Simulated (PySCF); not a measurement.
Isomers of C5H9NO, one GFN2-xTB conformer each. Single-point energies are computed at PBE0/def2-SVPD (PySCF, gas phase, no added dispersion term), electronic only.

```
                    SMILES  GFN2-xTB relative energy (kcal/mol)
             C=CC(=O)N(C)C                                 12.3
[H]/N=C1\C[C@@H](C)[C@H]1O                                 24.3
              CNC(=O)C1CC1                                  5.9
         CC(=O)N1C[C@@H]1C                                  3.9
             C=C(CC)C(N)=O                                 12.2
           OC[C@@H]1CC=NC1                                  8.9
              C=NC1(OC)CC1                                 33.3
                  COCCCC#N                                 25.9
             CC(=O)N=C(C)C                                  0.0
```

Conformers: `[CH2:1]=[CH:2][C:3](=[O:4])[N:5]([CH3:6])[CH3:7]` with C1–C2–C3–O4 28°, C2–C3–N5–C6 4°; `[H]/[N:5]=[C:4]1\[CH2:3][C@@H:2]([CH3:1])[C@H:6]1[OH:7]` with C4–C6–O7–H -22°, C1–C2–C3–C4 -99°, C2–C3–C4–N5 151°, C3–C4–C6–O7 140°, C1–C2–C6–C4 99°; `[CH3:1][NH:2][C:3](=[O:4])[CH:5]1[CH2:6][CH2:7]1` with C1–N2–C3–O4 0°, N2–C3–C5–C6 -146°; `[CH3:1][C:2](=[O:3])[N:4]1[CH2:5][C@@H:6]1[CH3:7]` with C1–C2–N4–C5 -145°; `[CH2:1]=[C:2]([CH2:3][CH3:4])[C:5]([NH2:6])=[O:7]` with C1–C2–C3–C4 96°, C1–C2–C5–N6 40°, C2–C5–N6–H 3° and 180°; `[OH:1][CH2:2][C@@H:3]1[CH2:4][CH:5]=[N:6][CH2:7]1` with H–O1–C2–C3 -59°, O1–C2–C3–C4 -59°, C2–C3–C4–C5 -108°, C3–C4–C5–N6 -8°, C5–N6–C7–C3 7°, C2–C3–C7–N6 107°; `[CH2:1]=[N:2][C:3]1([O:4][CH3:5])[CH2:6][CH2:7]1` with C1–N2–C3–O4 10°, N2–C3–O4–C5 80°; `[CH3:1][O:2][CH2:3][CH2:4][CH2:5][C:6]#[N:7]` with C1–O2–C3–C4 178°, O2–C3–C4–C5 -63°, C3–C4–C5–C6 -66°; `[CH3:1][C:2](=[O:3])[N:4]=[C:5]([CH3:6])[CH3:7]` with C1–C2–N4–C5 110°.

**Question.** What does PBE0/def2-SVPD give for the same structures?

**Answer.** 
```json
{"SMILES": "C=C(CC)C(N)=O", "PBE0/def2-SVPD E (Eh)": "-325.33106", "PBE0/def2-SVPD (kcal/mol)": "0.0", "GFN2-xTB (kcal/mol)": "12.2", "point group": "C1"}
{"SMILES": "CNC(=O)C1CC1", "PBE0/def2-SVPD E (Eh)": "-325.32637", "PBE0/def2-SVPD (kcal/mol)": "2.9", "GFN2-xTB (kcal/mol)": "5.9", "point group": "Cs"}
{"SMILES": "CC(=O)N=C(C)C", "PBE0/def2-SVPD E (Eh)": "-325.32595", "PBE0/def2-SVPD (kcal/mol)": "3.2", "GFN2-xTB (kcal/mol)": "0.0", "point group": "C1"}
{"SMILES": "OC[C@@H]1CC=NC1", "PBE0/def2-SVPD E (Eh)": "-325.30812", "PBE0/def2-SVPD (kcal/mol)": "14.4", "GFN2-xTB (kcal/mol)": "8.9", "point group": "C1"}
{"SMILES": "C=CC(=O)N(C)C", "PBE0/def2-SVPD E (Eh)": "-325.30794", "PBE0/def2-SVPD (kcal/mol)": "14.5", "GFN2-xTB (kcal/mol)": "12.3", "point group": "C1"}
{"SMILES": "CC(=O)N1C[C@@H]1C", "PBE0/def2-SVPD E (Eh)": "-325.30531", "PBE0/def2-SVPD (kcal/mol)": "16.2", "GFN2-xTB (kcal/mol)": "3.9", "point group": "C1"}
{"SMILES": "COCCCC#N", "PBE0/def2-SVPD E (Eh)": "-325.29113", "PBE0/def2-SVPD (kcal/mol)": "25.1", "GFN2-xTB (kcal/mol)": "25.9", "point group": "C1"}
{"SMILES": "[H]/N=C1\\C[C@@H](C)[C@H]1O", "PBE0/def2-SVPD E (Eh)": "-325.29053", "PBE0/def2-SVPD (kcal/mol)": "25.4", "GFN2-xTB (kcal/mol)": "24.3", "point group": "C1"}
{"SMILES": "C=NC1(OC)CC1", "PBE0/def2-SVPD E (Eh)": "-325.25544", "PBE0/def2-SVPD (kcal/mol)": "47.5", "GFN2-xTB (kcal/mol)": "33.3", "point group": "C1"}
```

GFN2-xTB puts CC(=O)N=C(C)C lowest instead; measured from each level's own lowest isomer, the values differ by up to 14.2 kcal/mol (C=NC1(OC)CC1: 33.3 against 47.5). As drawn, the lowest has a C=O bond, an N–H bond and a C(=O)–N unit, which the highest lacks; the highest has a three-membered ring and a C=N bond, which the lowest lacks. Neighbours under 2.5 kcal/mol apart (CNC(=O)C1CC1 and CC(=O)N=C(C)C; OC[C@@H]1CC=NC1 and C=CC(=O)N(C)C; C=CC(=O)N(C)C and CC(=O)N1C[C@@H]1C; COCCCC#N and [H]/N=C1\C[C@@H](C)[C@H]1O) can change places with a better method, another conformer or zero-point energy.

**Question.** Which frontier levels, dipoles and rotational constants go with these structures?

**Answer.** 
```
                    SMILES  HOMO (eV, PBE0/def2-SVPD)  LUMO (eV)  dipole (D)     A, B, C (MHz)
             C=C(CC)C(N)=O                      -7.42      -0.87        3.49  3987, 2193, 1565
              CNC(=O)C1CC1                      -7.35       0.53        3.65  7141, 1581, 1452
             CC(=O)N=C(C)C                      -7.08      -0.60        4.31  4739, 1611, 1515
           OC[C@@H]1CC=NC1                      -7.35       0.05        2.32  5709, 1925, 1631
             C=CC(=O)N(C)C                      -6.98      -0.95        3.77  4712, 2043, 1471
         CC(=O)N1C[C@@H]1C                      -7.23       0.16        4.18  4961, 1932, 1494
                  COCCCC#N                      -7.80       0.44        3.60  4746, 1457, 1276
[H]/N=C1\C[C@@H](C)[C@H]1O                      -7.42      -0.50        3.05  3527, 2705, 1910
              C=NC1(OC)CC1                      -7.16      -0.36        1.14  3276, 2959, 1889
```

Run times: 9 timed runs behind this (TDDFT PBE0/def2-SVPD; inputs of 16 atoms) took 23 s to 1.7 min of wall time each (median 37 s), on one thread of various Arm Neoverse and Intel Xeon processors (where recorded). Some hosts were shared, so the times are rough.
